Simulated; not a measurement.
Reactions of `B[O][AlH][NH2]`.

Calculated with an electronic-structure code (gas phase, PBE0-D4/def2-TZVP geometries, no zero-point term in ΔE). CCSD(T)/CBS adds triple-zeta CCSD(T) − MP2 to the extrapolated MP2 energy (def2 sets, frozen cores). This one scheme is used for every species. Functionals use def2-TZVPP. One conformer a species, not always the lowest.

| reaction | B2PLYP (kJ/mol) | r2SCAN-D4 (kJ/mol) |
| --- | --- | --- |
| `B[O][AlH][NH2]` + `CCC` → `C[CH](C)[AlH][NH2]` + `BO` | 169 | 163 |
| `B[O][AlH][NH2]` + `[SiH3][Al]([Cl])[Cl]` → `[NH2][AlH][SiH3]` + `B[O][Al]([Cl])[Cl]` | 16 | 14 |
| `B[O][AlH][NH2]` + `SC[SiH]1CN1` → `B[O][AlH][CH2]S` + `N[SiH]1CN1` | 38 | 40 |
| `B[O][AlH][NH2]` + H₂O → `B[O][AlH][OH]` + NH₃ | -49 | -47 |
| `B[O][AlH][NH2]` + `N=CF` → `BN=CF` + `[NH2][AlH][OH]` | 29 | 22 |
| `B[O][AlH][NH2]` + `C[SiH](N)Cl` → `BN[SiH](C)Cl` + `[NH2][AlH][OH]` | 13 | 10 |
| `B[O][AlH][NH2]` + `BS` → `B[S][AlH][NH2]` + `BO` | 43 | 36 |
| `B[O][AlH][NH2]` + `CN([SiH3])[SiH3]` → `[NH2][AlH][N]([SiH3])[SiH3]` + `BOC` | 45 | 39 |
| `B[O][AlH][NH2]` + `[BH2][AlH][OH]` → `B[O][AlH][BH2]` + `[NH2][AlH][OH]` | 1 | 1 |
| `B[O][AlH][NH2]` + `CC[Si]O` → `B[O][AlH][OH]` + `CC[Si]N` | -26 | -27 |

(1) Give the CCSD(T)/CBS values in the same order. (Estimate.)

Largest T1 diagnostic: 0.015, for `BN=CF`.

Results:

(1) The program gave: 161, 14, 39, -44, 32, 7, 34, 40, 1, -27 kJ/mol.

Wall times of runs on species here: PBE0-D4/def2-TZVP vibrational analysis (23 runs), 0.8 s to 4.2 min each. They ran on 2 to 4 threads of various AMD EPYC, Arm Neoverse and Intel Xeon processors (where recorded), plus one NVIDIA H100 GPU for 2 of the runs. Some shared hosts and GPUs; development build.
